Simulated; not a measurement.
Geometry (Å), basis def2-TZVPD:
```xyz
10

C     -0.13705    -0.51534    -0.94136
C     -1.25990    -0.60727     0.06420
Cl    -2.05368     1.18682     0.04823
C      1.09985     0.21191    -0.43395
Cl     2.14301    -0.80071     0.68656
H      0.14459    -1.54118    -1.21526
H     -0.38721     0.00380    -1.89413
H     -2.08263    -1.14643    -0.42628
H      1.77630     0.50117    -1.23813
H      0.81276     1.08300     0.14907
```

Output of a run of the program:

```
Functional definition: B2PLYP
integrals: 0.64 GiB planned
1628 factors; integrals over basis functions are off by at most 6.5e-4 eV
mean field: 1.60 GiB planned
mean field evaluation 1: about -28218.6623 eV, gradient 2.9e1 eV
mean field evaluation 2: about -28218.7071 eV, gradient 2.9e1 eV
mean field evaluation 4: about -28220.8872 eV, gradient 5.2e0 eV
mean field evaluation 8: about -28220.9574 eV, gradient 1.1e-1 eV
mean field evaluation 16: about -28220.9575 eV, gradient 2.1e-4 eV
mean field -28220.95748988 eV, -1037.1010589012 hartree, gradient 3.6e-6 eV, S^2 0.000000; 0 other end points of the search recorded, 0 dependent functions left out
13 core orbitals not correlated
reference -28220.95767798 eV, -1037.1010658136 hartree; 16, 16 occupied and 219, 219 virtual orbitals, 1628 factors
second order -29.85815807 eV of doubles, -0.00000000 eV of singles
Total energy: -28229.01938066 eV, -1037.3973279226 hartree
```

Task: Write an input that produces this run.

Result: Several could match; the one computed here: 
Input:
```yaml
crystal:
  periodic: [false, false, false]
  atoms:
    - {symbol: C, position_ang: [-0.13704582, -0.51533626, -0.94136449]}
    - {symbol: C, position_ang: [-1.25989771, -0.60727356, 0.06419813]}
    - {symbol: Cl, position_ang: [-2.05367731, 1.18681658, 0.04822988]}
    - {symbol: C, position_ang: [1.09985487, 0.21190739, -0.43394654]}
    - {symbol: Cl, position_ang: [2.14301352, -0.80070708, 0.68655903]}
    - {symbol: H, position_ang: [0.14458868, -1.54118430, -1.21526243]}
    - {symbol: H, position_ang: [-0.38720526, 0.00380284, -1.89413215]}
    - {symbol: H, position_ang: [-2.08262904, -1.14643420, -0.42627624]}
    - {symbol: H, position_ang: [1.77630394, 0.50116693, -1.23813434]}
    - {symbol: H, position_ang: [0.81275831, 1.08300156, 0.14907087]}
basis:
  gaussian:
    orbitals: def2-TZVPD
hamiltonian:
  xc: {name: B2PLYP}
total_charge: -1
magnetization: {spin_polarized: false}
correlation: {electrons: outside_noble_gas}
```
